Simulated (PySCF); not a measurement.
CH7AlGeO (SMILES C[O][AlH][GeH3]), singlet, geometry from GFN2-xTB (such geometries of metal compounds can be far from the true shape).

The PySCF input:
```python
from pyscf import gto, scf, dft, solvent

mol = gto.Mole()
mol.atom = '''
    Al    1.04168539    0.19198022   -0.39042030
    Ge   -0.54908959   -0.04022397    1.42222283
    H    -1.27480734   -1.36745608    1.48766945
    H    -0.13597081    0.11820039    2.86433244
    H    -1.73866236    0.89523832    1.37208538
    H     2.53597819    0.50258527   -0.20638811
    O     0.50338587    0.00530436   -1.93358806
    C     0.10371602   -0.14233353   -3.26964517
    H    -0.06021977   -1.19877249   -3.49172323
    H    -0.82408529    0.40716263   -3.44083477
    H     0.87734102    0.24603275   -3.93423242
'''
mol.basis = '6-31g'
mol.verbose = 4
mol.build()

mf = dft.RKS(mol)
mf.xc = 'pbe'
mf = mf.PCM()
mf.with_solvent.method = 'IEF-PCM'
mf.with_solvent.eps = 78.3553
mf.kernel()
```

What HOMO energy does PBE/6-31G, IEF-PCM(water) in PySCF give?

-5.78 eV

What dipole moment does PBE/6-31G, IEF-PCM(water) give?

2.30 D

What is the computed number of basis functions (PBE/6-31G, IEF-PCM(water))?

72

What nuclear repulsion energy does PBE/6-31G, IEF-PCM(water) give?

305.6234 Eh

What is the computed Mulliken (on the basis functions themselves) charges in atom order (PBE/6-31G, IEF-PCM(water))?

Al1 0.90, Ge2 -0.18, H3 -0.02, H4 -0.03, H5 -0.02, H6 -0.18, O7 -0.79, C8 -0.18, H9 0.17, H10 0.17, H11 0.17

Estimate the total energy that PBE/6-31G, IEF-PCM(water) returns for this input.

-2435.9573 Eh
